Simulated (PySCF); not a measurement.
# Static response to an electric field

Species: Zr(C5H4NH2)Cl3, C5H6Cl3NZr (singlet state).
Structure used (PBE0-D3(BJ)/def2-SVP), in Å, numbered top down from 1:
```
atom  x, y, z in Å
Zr1    0.576    0.002   -1.352
C2    -0.895   -0.011    0.697
N3    -2.260   -0.024    0.563
C4    -0.041   -1.148    0.749
C5     1.299   -0.693    0.894
C6     1.286    0.715    0.893
C7    -0.063    1.143    0.748
H8    -2.684    0.818    0.194
H9    -2.667   -0.873    0.191
H10   -0.367   -2.185    0.707
H11    2.183   -1.327    0.961
H12    2.157    1.366    0.957
H13   -0.409    2.174    0.703
Cl14   2.810    0.002   -2.110
Cl15  -0.477    1.866   -2.365
Cl16  -0.481   -1.859   -2.364
```

Level: B3LYP/def2-SVPD (PySCF), static field, nuclei fixed, core orbitals frozen in the response. The polarisability tensor in these axes (au):

```
x   154.51   0.15  -6.54
y     0.15 136.40  -0.06
z    -6.54  -0.06 141.54
```

Problem. Diagonalise the tensor; give its mean and Δα, where Δα² is half the sum of the squared differences of the eigenvalues.

Solution. Principal values 136.40, 138.82 and 157.23 au; mean 144.15 au = 21.36 Å³ = 23.77 × 10⁻⁴⁰ C²·m²/J; Δα = 19.73 au (14 % of the mean).

Problem. What is the dipole moment, and where does it point?

Solution. (-1.70, -0.01, 4.06) D, 4.40 D in size, pointing from the negative to the positive side. Measured along this direction, the outermost atoms are Cl14 at the negative end and N3 at the positive end.

Problem. Form Σ f/ω² (atomic units) for the 10 lowest TDDFT singlets, given as eV and f, and set it beside the mean polarisability, which is this sum over all singlets: 3.55, 0.0027; 3.73, 0.0134; 3.96, 0.0488; 4.51, 0.0172; 4.55, 0.0085; 4.83, 0.0125; 5.22, 0.0034; 5.42, 0.0134; 5.45, 0.0006; 5.46, 0.0256.

Solution. They add up to 5.59 au, 3.9 % of the 144.15 au; the largest single term is 2.31 au, from the state at 3.96 eV. Terms in order: 0.16, 0.71, 2.31, 0.63, 0.30, 0.40, 0.09, 0.34, 0.01, 0.64 au. Higher excitations give the rest. The strengths listed sum to 0.146.

Problem. Refractivity n − 1 of an ideal gas of it at 500 K and 1 atm, from the electronic α?

Solution. N = p/kT = 1.4678 × 10¹⁹ cm⁻³, so n − 1 = 2π × N × 21.36 × 10⁻²⁴ cm³ = 1970 × 10⁻⁶ at long wavelengths.

Problem. Rayleigh depolarisation ratio (linearly polarised light, static tensor)?

Solution. ρ = 3Δα²/(45ᾱ² + 4Δα²) = 1168.2/(935076 + 1557.6) = 0.00125.

Isolated species at its PBE0-D3(BJ)/def2-SVP geometry, gas phase. Atoms past krypton carry effective core potentials; spin–orbit coupling is left out.

The run behind these numbers computed excited states and ΔSCF ions as well. The run took 7.7 min (with the writing of density and orbital grids) on one thread, Arm Neoverse V1 (aarch64), shared host with 32 logical CPUs at a one-minute load of 23, and the process peaked at 1.6 GiB of memory.
